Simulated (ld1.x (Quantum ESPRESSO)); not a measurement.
## Pseudopotential generation for hafnium (Hf): PAW, PBE, scalar-relativistic.

```json
{
 "Element": "Hf (Z = 72)",
 "Generator": "ld1.x (Quantum ESPRESSO) 7.5",
 "Type": "PAW",
 "Functional": "PBE",
 "Relativity": "scalar-relativistic",
 "Frozen core": "[Kr] 4d10 4f14 5s2",
 "Valence charge": "10",
 "Reference configuration": "5p6 5d3 6s1 6p0",
 "Partial waves": "6s (bound): rcut 2.15, rcutus 2.90 bohr; 6s channel at 1.05 Ry: rcut 2.15, rcutus 2.90 bohr; 5p (bound): rcut 2.05, rcutus 2.50 bohr; 6p (bound, empty): rcut 2.05, rcutus 2.50 bohr; 5d (bound): rcut 2.10, rcutus 2.55 bohr; 5d channel at 0.75 Ry: rcut 2.10, rcutus 2.55 bohr",
 "Local potential": "all-electron potential smoothed inside 2.15 bohr (lloc = -1)",
 "Core correction": "Bessel-smoothed model core inside 1.50 bohr",
 "Augmentation charge": "BG, radius 1.80 bohr"
}
```

All-electron outer shells of the reference configuration (PBE, scalar-relativistic, ld1.x):

```csv
shell,level (eV),outermost node (bohr),outermost maximum (bohr)
5s,-65.63,0.55,1.01
5p,-34.30,0.60,1.16
4f,-15.47,–,0.45
6s,-4.74,1.37,2.96
5d,-1.99,0.67,1.73
6p,-1.28,1.67,4.26
```

Results:

| Property | Result |
| --- | --- |
| Ghost test | ghost state, extra bound levels that the all-electron valence spectrum of the same l lacks: s at -11.2 eV (p not tested); a true bound ghost makes a file unfit for plane-wave use (spherical-Bessel basis up to 400 Ry, 20 bohr box) |
| Configuration tests | test run stopped at test 1 of 7 (negative norm?) |
| Lowest eigenvalue of the overlap operator | -10.70 (p channel); it is negative, so in a basis up to 400 Ry S is not positive definite and the file is unfit for use |

Note: ghost state, extra bound levels that the all-electron valence spectrum of the same l lacks: s at -11.2 eV (p not tested). A true bound ghost makes a file unfit for plane-wave use. Its overlap operator is not positive definite in a basis up to 400 Ry (lowest eigenvalue p -10.70), so the file is unfit for use: the generalised eigenproblem breaks down once the basis is large enough, and its test numbers describe a broken file.

Generation and tests took about 1.2 s on one core of a shared server CPU.
